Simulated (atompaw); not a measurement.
Building the PAW (atompaw) potential for praseodymium (LDA (PW92), scalar-relativistic).

atompaw 4.2.0.5 was run on this input:

```
Pr 59
LDA-PW scalarrelativistic loggrid 2001 logderivrange -7 5 301
6 6 5 4 0 0
6 0 0
6 1 0
5 2 0
4 3 2
0 0 0
c
c
c
c
v
v
c
c
c
v
v
c
c
v
c
3
2.95 2.45 2.65 2.55
n
n
y
-1.45
n
y
0.45
n
custom polynom vanderbiltortho besselshape
4 0.5 vpsmatchnc
1.70
2.95
2.55
0.80
2.65
2.95
2.95
PWSCFOUT
UPFDX 0.0125d0 UPFXMIN -7.d0 UPFZMESH 59.d0
END
```

Command:

```bash
atompaw < Pr.input > Pr.log
```

The program printed (summary file):

```
[... start of the log left out ...]
 PAW parameters:
       lmax =            3
         rc =    2.9568349813652390
        irc =         1511
   rc_shape =    2.4654944487451083
    rc_vloc =    2.6549597491707320
    rc_core =    2.5670985403453344
   Vloc: VPS match (norm-conservation) with l= 4;e=   5.0000E-01
   Projector type: polynomial pseudization + Vanderbilt ortho.
   Bessel compensation charge shape zeroed at   2.4655E+00

 Number of basis functions     7
 No.   n  nodes  l      Energy         Cp coeff         Occ
  1    5    4    0   -0.4837850E+01  0.4864126E+00  0.2000000E+01
  2    6    5    0   -0.1544880E+01  0.3861847E+01  0.0000000E+00
  3    5    3    1   -0.3468872E+01  0.5578502E+00  0.6000000E+01
  4    6    4    1   -0.1187513E+01 -0.2813997E+01  0.0000000E+00
  5    5    2    2   -0.1768514E+01  0.1466062E+03  0.0000000E+00
  6  999    3    2   -0.1450000E+01  0.1462728E+02  0.0000000E+00
  7  999    1    3    0.4500000E+00  0.1158898E+01  0.0000000E+00

 Eigenvalues of overlap operator (in the basis of projectors):
    1       -1.73176712E+00
    2        5.96395208E-02
    3        6.16606805E-01
    4        6.30234863E+00
    5        7.80976777E+00
    6        1.95305930E+01
    7        2.86006259E+05

The overlap operator has at least one negative eigenvalue!
It might be not positive definite...
Program is stopping.
This probably means that your projectors are too similar
or that your PAW basis is incomplete.
Advice: try to change your input parameters (f.i. : reference energies).
```

The run stopped because the overlap operator built from these waves and projectors is not positive definite.

The run took about 12 s on one core of a shared server CPU.
